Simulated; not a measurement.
Reactions of C2H7BSSi, SMILES `BSC(=C)[SiH3]`.

Gas-phase electronic energies from the program, PBE0-D4/def2-TZVP geometries. CBS: MP2 limit from def2 TZ/QZ plus the TZ coupled-cluster correction, frozen cores. This one scheme is used for every species, atoms too. Functionals use def2-TZVPP. No spin–orbit coupling; open shells (•) take unrestricted orbitals. Spin–orbit coupling would lower the free atoms: a little for B, C, S, Si. For Ga, Ge, Se outer-core shells are correlated without core-valence functions, so the limit isn't a true one: a few kJ/mol of doubt a bond, and 10 to 20 or more in all where bonds break to atoms. Scalar relativity is left out up to krypton. Each species was taken in one conformer, which may not be the lowest.

```tsv
reaction	CCSD(T)/CBS(def2) (kJ/mol)
`BSC(=C)[SiH3]` + H₂ → `C=C[SiH3]` + `BS`	-47
`BSC(=C)[SiH3]` + `OB(Cl)Cl` → `[SiH3]OB(Cl)Cl` + `BSC=C`	?
`BSC(=C)[SiH3]` + H₂ → `BSC=C` + SiH₄	?
`BSC(=C)[SiH3]` + `N=CF` → `BN=CF` + `C=C([SiH3])S`	-1
`BSC(=C)[SiH3]` → B• + 2 C• + 7 H• + S• + Si•	4299
`BSC(=C)[SiH3]` + `[OH][GaH][F]` → `[F][GaH][O][SiH3]` + `BSC=C`	-102
`BSC(=C)[SiH3]` + `[NH2][Ge][OH]` → `[NH2][Ge][O][SiH3]` + `BSC=C`	?
`BSC(=C)[SiH3]` + `CC[SeH]` → `B[Se]CC` + `C=C([SiH3])S`	6
`BSC(=C)[SiH3]` → `BSC=C` + `[SiH2]`	238
`BSC(=C)[SiH3]` + `O[SiH2][NH][AlH2]` → `[AlH2][NH][SiH2]O[SiH3]` + `BSC=C`	-103
```

Fill in the missing values. (Estimate.)

Computed: `BSC(=C)[SiH3]` + `OB(Cl)Cl` → `[SiH3]OB(Cl)Cl` + `BSC=C`: -86.7 kJ/mol; `BSC(=C)[SiH3]` + H₂ → `BSC=C` + SiH₄: -18.2 kJ/mol; `BSC(=C)[SiH3]` + `[NH2][Ge][OH]` → `[NH2][Ge][O][SiH3]` + `BSC=C`: -104.2 kJ/mol.

Largest T1 diagnostic: 0.015, for `BN=CF`.

Wall-clock times of runs on species here (2 to 13 atoms): PBE0-D4/def2-TZVPP single point (20 runs), 0.05 to 5.5 s each on 2 to 4 threads; PBE0-D4/def2-TZVP vibrational analysis (18 runs), 0.15 s to 2.9 min each on 2 to 4 threads, plus one NVIDIA H100 GPU for one of the runs. They ran on various AMD EPYC and Arm Neoverse processors (where recorded). Some hosts and some GPUs were shared with other jobs. The program was a development build.
